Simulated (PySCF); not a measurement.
BeGeH₆Si, SMILES [SiH3][Be][GeH3]. Atoms are numbered in the order given.

```xyz
9

Be     0.0000     0.0000    -0.7178
Si     0.0000     0.0000    -2.9130
H      0.5797     1.2650    -3.4750
H     -1.3853    -0.1305    -3.4750
H      0.8057    -1.1345    -3.4750
Ge     0.0000     0.0000     1.4940
H      1.1994     0.7712     2.0902
H     -1.2676     0.6531     2.0902
H      0.0682    -1.4244     2.0902
```
Charge 0, spin multiplicity 1.

Geometry optimised at PBE0-D3(BJ)/def2-SVP.

The numbers are results of HF/def2-TZVPD (PySCF), not measurements.

Mulliken values depend strongly on the basis, most of all with diffuse functions as here. ESP charges are fitted to the potential on shells at 1.4 to 2.0 van der Waals radii. Atomic charges (e):

| atom | ESP fit | meta-Löwdin | IAO | Mulliken |
|---|---|---|---|---|
| Be1 | 0.38 | (withheld) | 1.15 | 0.14 |
| Si2 | 0.04 | -0.10 | -0.09 | 0.08 |
| H3 | -0.07 | (withheld) | -0.16 | -0.05 |
| H4 | -0.07 | (withheld) | -0.16 | -0.05 |
| H5 | -0.07 | (withheld) | -0.16 | -0.05 |
| Ge6 | 0.00 | -0.19 | -0.20 | -0.21 |
| H7 | -0.06 | (withheld) | -0.13 | 0.05 |
| H8 | -0.06 | (withheld) | -0.13 | 0.05 |
| H9 | -0.06 | (withheld) | -0.13 | 0.05 |

Q: Some entries are withheld; supply them. (The exact figures need the calculation; the answer reports its results.)

A: 
- Be1, meta-Löwdin: 0.96
- H3, meta-Löwdin: -0.12
- H4, meta-Löwdin: -0.12
- H5, meta-Löwdin: -0.12
- H7, meta-Löwdin: -0.10
- H8, meta-Löwdin: -0.10
- H9, meta-Löwdin: -0.10
